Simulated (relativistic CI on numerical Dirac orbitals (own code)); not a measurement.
# Th28+: sensitivity of the levels to the model

Base calculation: Dirac-Coulomb-Breit CI, separate exchange-only KLI orbitals for each configuration, a model potential for QED, unscaled Slater integrals.

Configuration list (outside the closed core [Kr] 4d10): 4f¹⁴5s², 4f¹⁴5s5p, 4f¹⁴5s5d, 4f¹⁴5s5f, 4f¹³5s²5p, 4f¹⁴5p5d, 4f¹⁴5s5g, 4f¹³5s²5d, 4f¹⁴5s6s, 4f¹⁴5p5g, 4f¹⁴5s6p, 4f¹⁴5d5f, 4f¹³5s²5f, 4f¹³5s²6s, 4f¹⁴5s6d, 4f¹³5s²6p, 4f¹⁴5p², 4f¹³5p³, 4f¹³5p²5d, 4f¹⁴5d², 4f¹³5p5d², 4f¹³5d³, 4f¹⁴5f², 4f¹³5p5f², 4f¹³5d5f², 4f¹⁴5p5f, 4f¹³5p²5f, 4f¹³5p5d5f, 4f¹⁴5g², 4f¹³5p5g², 4f¹³5d5g², 4f¹⁴5d5g, 4f¹³5p5d5g, 4f¹³5d²5g. Double excitations out of closed p, d and f shells are left out; levels of such configurations are missing from the list, as are those of other unlisted configurations, and high levels can miss mixing partners. These lack a partner that the ground configuration has and come out too high: 4f¹³5s²6s, 4f¹³5s²6p, 4f¹³5s²5f.

The lowest level and the first level of each name with at least 55 % of one term (blank where a level has no safe partner in the second run):

| Level | Base (cm⁻¹) | Shift (cm⁻¹) |
| --- | --- | --- |
| 4f¹⁴5s² ¹S0 | 0 | 0 |
| 4f¹⁴5s5p ³P°0 | 452331 | +1783 |
| 4f¹⁴5s5p ³P°1 | 489505 | +1787 |
| 4f¹⁴5s5p ³P°2 | 952792 | +1785 |
| 4f¹⁴5p² ³P0 | 1031421 | +3387 |
| 4f¹⁴5s5p ¹P°1 | 1037159 | +1797 |
| 4f¹³5s²5p ³D3 | 1426849 | +8752 |
| 4f¹⁴5p² ³P1 | 1495416 | +3400 |
| 4f¹⁴5p² ¹D2 | 1503085 | +3512 |
| 4f¹³5s²5p ³G3 | 1505236 | +8752 |
| 4f¹⁴5s5d ³D1 | 1786047 | +3872 |
| 4f¹⁴5s5d ³D2 | 1800878 | +3863 |
| 4f¹⁴5s5d ³D3 | 1877891 | +3893 |
| 4f¹⁴5s5d ¹D2 | 1899496 | +4049 |
| 4f¹³5s²5p ³G5 | 1924904 | +8760 |
| 4f¹³5s²5p ³F4 | 1948989 | +8760 |
| 4f¹³5s²5p ³D1 | 1993719 | +8754 |
| 4f¹⁴5p² ¹S0 | 2050343 | +3405 |
| 4f¹⁴5p5d ³F°2 | 2270639 | +5151 |
| 4f¹⁴5p5d ³F°3 | 2404779 | +5156 |
| 4f¹³5s²5d ³P°2 | 2754921 | +10777 |
| 4f¹⁴5p5d ³P°0 | 2814046 | +5156 |

At this charge energies of transitions that change n are usually good to better than 1 %, and those within a shell (Δn = 0) to a few per cent.

(1) One thing was changed in a second run, which moved the levels as shown. Which?
A. Breit term removed
B. configuration mixing switched off
C. P86 correlation estimate
D. QED terms removed

Answers

(1) C. P86 correlation estimate. A correlation estimate moves all levels of a configuration together before mixing; mixed levels move by a weighted share.

LS names give the leading component of a level, which can be under half, so a name can repeat, a term be missing and a line seem to break the LS rules.

Timing: two timed runs behind this took 8.3 s of wall time each, on one thread of AMD EPYC 9B45 (Zen 5). The hosts were shared with other jobs.
